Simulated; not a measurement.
Reactions of C2H5F3Si (`CC(F)(F)[SiH2]F`).

Gas-phase electronic energies from the program, PBE0-D4/def2-TZVP geometries. CBS: MP2 limit from def2 TZ/QZ plus the TZ coupled-cluster correction, frozen cores. This one scheme is used for every species. Functionals use def2-TZVPP. B3LYP here is the variant with VWN-RPA as its local correlation; programs differ in this. Elements past krypton have def2 core potentials. For Se, Te outer-core shells are correlated without core-valence functions, which leaves a few kJ/mol of doubt a bond. Scalar relativity is left out up to krypton. One conformer a species, not always the lowest.

```json
{"reaction": "`CC(F)(F)[SiH2]F` + `N[SiH2]S` → `N[SiH2]S[SiH2]F` + `CC(F)F`", "B3LYP-D4 (kJ/mol)": "-106", "CCSD(T)/CBS(def2) (kJ/mol)": "-110"}
{"reaction": "`CC(F)(F)[SiH2]F` + `O=C[SeH]` → `O=C[SiH2]F` + `CC(F)(F)[SeH]`", "B3LYP-D4 (kJ/mol)": "50", "CCSD(T)/CBS(def2) (kJ/mol)": "40"}
{"reaction": "`CC(F)(F)[SiH2]F` + `C[SiH2]NCF` → `C[SiH2]N[SiH2]F` + `CC(F)(F)CF`", "B3LYP-D4 (kJ/mol)": "-121", "CCSD(T)/CBS(def2) (kJ/mol)": "-133"}
{"reaction": "`CC(F)(F)[SiH2]F` + `OC[TeH]` → `F[SiH2]C[TeH]` + `CC(O)(F)F`", "B3LYP-D4 (kJ/mol)": "-110", "CCSD(T)/CBS(def2) (kJ/mol)": "-123"}
{"reaction": "`CC(F)(F)[SiH2]F` + `CB(F)CCl` → `CB(F)[SiH2]F` + `CC(F)(F)CCl`", "B3LYP-D4 (kJ/mol)": "29", "CCSD(T)/CBS(def2) (kJ/mol)": "24"}
{"reaction": "`CC(F)(F)[SiH2]F` + `BC(=C)O` → `BC(=C)O[SiH2]F` + `CC(F)F`", "B3LYP-D4 (kJ/mol)": "-129", "CCSD(T)/CBS(def2) (kJ/mol)": "-132"}
{"reaction": "`CC(F)(F)[SiH2]F` + `C=C[SiH2]O` → `C=C[SiH2]O[SiH2]F` + `CC(F)F`", "B3LYP-D4 (kJ/mol)": "-164", "CCSD(T)/CBS(def2) (kJ/mol)": "-166"}
{"reaction": "`CC(F)(F)[SiH2]F` + `CO[SiH](F)S` → `CO[SiH](F)S[SiH2]F` + `CC(F)F`", "B3LYP-D4 (kJ/mol)": "-103", "CCSD(T)/CBS(def2) (kJ/mol)": "-106"}
{"reaction": "`CC(F)(F)[SiH2]F` + H₂Se → `F[SiH2][SeH]` + `CC(F)F`", "B3LYP-D4 (kJ/mol)": "-95", "CCSD(T)/CBS(def2) (kJ/mol)": "-101"}
{"reaction": "`CC(F)(F)[SiH2]F` + `N[Si](F)(Cl)Cl` → `F[SiH2]N[Si](F)(Cl)Cl` + `CC(F)F`", "B3LYP-D4 (kJ/mol)": "-104", "CCSD(T)/CBS(def2) (kJ/mol)": "-107"}
```

Largest T1 diagnostic: 0.015, for `O=C[SeH]`.

Wall times of runs on species here (3 to 13 atoms): PBE0-D4/def2-TZVPP single point (26 runs), 0.56 to 15 s each on 2 to 4 threads, plus one NVIDIA H100 GPU for 2 of the runs; CCSD(T)/def2-TZVPP single point (26 runs), 1.4 s to 5.6 min each on 2 to 4 threads, plus one NVIDIA H100 GPU for 3 of the runs. They ran on various AMD EPYC, Arm Neoverse and Intel Xeon processors (where recorded). Some hosts and some GPUs were shared with other jobs. The program was a development build.
